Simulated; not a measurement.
A nudged elastic band was laid between two geometries of GeH4O + H2 (8 atoms, charge 0, multiplicity 1).

These are results of an electronic-structure code, RKS PBE0-D4/def2-SVP, not measurements.

```yaml
movable_images: 7
climbing_image: yes
spring: 5.0 eV/Å²
optimiser: quadratic models (default)
start_path: through a guess of the saddle point
force_threshold: 0.03 eV/Å
iteration_limit: 60
end_points: relaxed
```

First end point:

```xyz
8
Properties=species:S:1:pos:R:3
Ge -0.288 0.374 -1.187
O 0.751 -0.354 0.072
H -0.120 1.884 -0.990
H -1.755 -0.061 -0.988
H 0.197 -0.063 -2.586
H 0.326 -0.212 2.437
H 0.156 -0.253 3.181
H 0.734 -1.317 0.061
```

Last end point:

```xyz
8
Properties=species:S:1:pos:R:3
Ge -0.426 0.940 -0.577
O 0.388 -1.799 0.825
H -0.759 2.308 -1.206
H -1.685 0.069 -0.558
H 0.685 0.284 -1.412
H 0.453 -1.292 1.641
H 0.081 1.192 0.854
H 1.263 -1.702 0.433
```

Problem. What changes between the two ends?

Solution. Bonds broken: Ge1–O2, H6–H7. Bonds formed: Ge1–H7, O2–H6. GeH4O + H2 becomes GeH4 + H2O.

Problem. What energy profile does the band end with?

Solution. The run converged. The highest image is number 5 of 0 to 8, 172.5 kJ/mol above the first end and 187.5 kJ/mol above the last; the last end lies 15.0 kJ/mol below the first. Beside the main top the profile has a ripple of under 15 meV (maxima at images 2, 5), which may be a very shallow well or noise. Neighbouring images differ by up to 1.4 eV, so the band resolves the path poorly. A vibrational analysis at the climbing image gives one clearly imaginary mode, 1333i cm⁻¹: a first-order saddle point. The orbitals stay closed-shell, which can raise the energy where a bond breaks towards radicals; this wasn't checked here.

```json
{"image": "0", "path coordinate (Å)": "0.00", "energy (kJ/mol)": "0.0", "Ge1–O2 (Å)": "1.79", "H6–H7 (Å)": "0.76", "Ge1–H7 (Å)": "4.44"}
{"image": "1", "path coordinate (Å)": "0.87", "energy (kJ/mol)": "0.6", "Ge1–O2 (Å)": "1.79", "H6–H7 (Å)": "0.76", "Ge1–H7 (Å)": "3.95"}
{"image": "2", "path coordinate (Å)": "1.73", "energy (kJ/mol)": "4.0", "Ge1–O2 (Å)": "1.79", "H6–H7 (Å)": "0.76", "Ge1–H7 (Å)": "3.47"}
{"image": "3", "path coordinate (Å)": "2.60", "energy (kJ/mol)": "2.7", "Ge1–O2 (Å)": "1.79", "H6–H7 (Å)": "0.76", "Ge1–H7 (Å)": "3.35"}
{"image": "4", "path coordinate (Å)": "3.46", "energy (kJ/mol)": "35.6", "Ge1–O2 (Å)": "1.81", "H6–H7 (Å)": "0.77", "Ge1–H7 (Å)": "2.53"}
{"image": "5", "path coordinate (Å)": "4.33", "energy (kJ/mol)": "172.5", "Ge1–O2 (Å)": "2.02", "H6–H7 (Å)": "1.09", "Ge1–H7 (Å)": "1.92"}
{"image": "6", "path coordinate (Å)": "5.32", "energy (kJ/mol)": "36.4", "Ge1–O2 (Å)": "2.76", "H6–H7 (Å)": "1.56", "Ge1–H7 (Å)": "1.57"}
{"image": "7", "path coordinate (Å)": "6.31", "energy (kJ/mol)": "-8.7", "Ge1–O2 (Å)": "3.26", "H6–H7 (Å)": "2.07", "Ge1–H7 (Å)": "1.54"}
{"image": "8", "path coordinate (Å)": "7.30", "energy (kJ/mol)": "-15.0", "Ge1–O2 (Å)": "3.18", "H6–H7 (Å)": "2.63", "Ge1–H7 (Å)": "1.54"}
```

Problem. What is the geometry of the highest image?

Solution. 
```xyz
8
Properties=species:S:1:pos:R:3
Ge -0.387 0.376 -0.509
O 0.623 -1.101 0.417
H 0.131 1.825 -0.462
H -1.911 0.203 -0.498
H 0.124 -0.202 -1.864
H 0.253 -0.392 1.258
H -0.408 0.461 1.409
H 1.576 -1.170 0.249
```

The run took 2.5 min on 2 threads of Arm Neoverse V2, on a shared host, peak memory 0.18 GiB.
